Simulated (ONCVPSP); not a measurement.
**Fr (Z = 87): one change to an ONCV potential, before and after**

| Quantity | Value |
| --- | --- |
| Element | francium |
| Generator | ONCVPSP 4.0.1 |
| Type | optimised norm-conserving Vanderbilt (ONCV) |
| Functional | PBEsol |
| Relativity | scalar-relativistic |
| Frozen core | [Xe] 4f14 5d10 6s2 |
| Valence charge | 7 |
| Reference configuration | 6p6 6d0.5 7s0.5 |
| Partial waves | 7s: rc 3.95 bohr, ncon 5, nbas 9, qcut 1.3 1/bohr, 2 projectors, debl 3.6 Ha; 6p: rc 3.65 bohr, ncon 4, nbas 7, qcut 4 1/bohr, local; 6d: rc 4.00 bohr, ncon 4, nbas 7, qcut 2.3 1/bohr, 2 projectors, debl 2.9 Ha |
| Local potential | the p channel |
| Core correction | none |

Change: core correction Teter function, fcfact 2.5, rcfact 1.7.

Cutoffs: the cutoffs (Ha) at which the residual kinetic energy of the hardest occupied pseudo-wave falls to 1 and 0.1 mHa per electron; they do not see the model core or the augmentation charge, which bear on the density cutoff. Errors are all-electron minus pseudo energies relative to the spin-unpolarised reference configuration.

Problem. Predict the effect on cutoff, ghosts and configuration errors.

Solution. The potential gets neither clearly harder nor softer (3.4 Ha and 4.4 Ha → 3.4 Ha and 4.4 Ha); of the 3 tests that both files solve, the error grows in 1 and shrinks in 2 by more than 15 % and 0.3 meV (median size 1.7 → 0.7 meV); neither file shows a bound ghost. A model core, the more so a compact one, raises the density cutoff, which this test does not measure.

```csv
quantity,base,changed
"cutoff, loose",3.4 Ha,3.4 Ha
"cutoff, tight",4.4 Ha,4.4 Ha
bound ghosts,none,none
GHOST(+) flags under 300 eV,d at 73.8 eV,d at 73.8 eV
tests with a reliable result,3 of 4,3 of 4
"error for 6p6 6d0 7s1, meV [ΔE -0.97 eV]",+1.1,+0.1
"error for 6p6 6d0 7s0, meV [ΔE 3.00 eV]",+5.4,-12
"error for 6p6 6d0 7s0.5, meV [ΔE 0.55 eV]",+1.7,+0.7
s: phases at 4.00 bohr within 0.05 rad from the reference energy up to (Ha; the scan ends near 5),0.3,0.3
p: phases at 3.70 bohr within 0.05 rad from the reference energy up to (Ha; the scan ends near 5),-0.1,-0.1
d: phases at 4.05 bohr within 0.05 rad from the reference energy up to (Ha; the scan ends near 5),0.2,0.2
```

Base: The cutoffs count occupied waves only; projector 2 of the d channel, the hardest unoccupied one, needs 18 Ha at the loose tolerance. Changed file: The cutoffs count occupied waves only; projector 2 of the d channel, the hardest unoccupied one, needs 18 Ha at the loose tolerance.

Of two timed runs behind this, the shorter took 3.9 s of wall time and the longer 4 s, on one thread (processor not recorded).
